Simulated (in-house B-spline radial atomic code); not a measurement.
Ionisation energies with and without relativity, with size and susceptibility from the Dirac run. Dirac energy differences include first-order Breit, QED and recoil terms. NIST's values go from ground level to ground level; the uncertainty of those that are theory runs from under 0.1 % in few-electron ions to several per cent in heavy many-electron ones. Computed with a B-spline radial code for spherical atoms: non-relativistic Hartree-Fock and Dirac-Hartree-Fock, averages of the configuration (point nuclei without relativity, finite nuclei with it).

For ions that NIST doesn't list, the configuration is carried over from the isoelectronic series.

```tsv
ion	configuration	configuration after	ionisation non-relativistic (eV)	ionisation Dirac Breit and QED (eV)	tabulated value (eV)	tabulated kind	radius at density 0.001 (bohr)	diamagnetic susceptibility (10⁻⁶ cm³/mol)
Si3+	[Ne] 3s1	[He] 2s2 2p6	44.64	44.73	45.14179	measured	3.045	-5.4365
S3+	[Ne] 3s2 3p1	[Ne] 3s2	46.47	46.46	47.222	semi-empirical	3.116	-8.3932
Ar3+	[Ne] 3s2 3p3	[Ne] 3s2 3p2	56.53	56.53	59.58	semi-empirical	2.979	-9.6308
Ge3+	[Ar] 3d10 4s1	[Ar] 3d10	43.98	44.60	45.7155	measured	3.074	-11.618
Yb3+	[Xe] 4f13	[Xe] 4f12	47.78	41.74	43.61	semi-empirical	3.063	-25.371
Tl3+	[Xe] 4f14 5d10	[Xe] 4f14 5d9	51.77	50.20	51.14	measured	3.17	-29.436
Bi3+	[Xe] 4f14 5d10 6s2	[Xe] 4f14 5d10 6s1	?	?	?	measured	?	?
At3+	[Xe] 4f14 5d10 6s2 6p2	[Xe] 4f14 5d10 6s2 6p1	?	?	?	semi-empirical	?	?
Rf3+	[Rn] 5f14 7s1	[Rn] 5f14	26.01	30.54	31.87	tabulated theory	3.867	-40.759
Sg3+	[Rn] 5f14 6d3	[Rn] 5f14 6d2	?	?	?	semi-empirical	?	?
Lv3+	[Rn] 5f14 6d10 7s2 7p1	[Rn] 5f14 6d10 7s2	30.57	32.95	-	-	3.794	-47.912
```

(1) Fill in the row of Bi3+.

(2) Fill in the row of At3+.

(3) Fill in the row of Sg3+.

## Answers

(1) ionisation non-relativistic (eV): 37.78; ionisation Dirac Breit and QED (eV): 42.56; tabulated value (eV): 45.37; radius at density 0.001 (bohr): 3.501; diamagnetic susceptibility (10⁻⁶ cm³/mol): -32.711.

(2) ionisation non-relativistic (eV): 35.74; ionisation Dirac Breit and QED (eV): 36.67; tabulated value (eV): 39.65; radius at density 0.001 (bohr): 3.791; diamagnetic susceptibility (10⁻⁶ cm³/mol): -37.221.

(3) ionisation non-relativistic (eV): 35.24; ionisation Dirac Breit and QED (eV): 33.22; tabulated value (eV): 35.5; radius at density 0.001 (bohr): 3.649; diamagnetic susceptibility (10⁻⁶ cm³/mol): -40.794.

Time and hardware: 44 timed runs behind this took 0.02 to 3.3 s of wall time each (median 0.38 s), on one thread (processor not recorded).
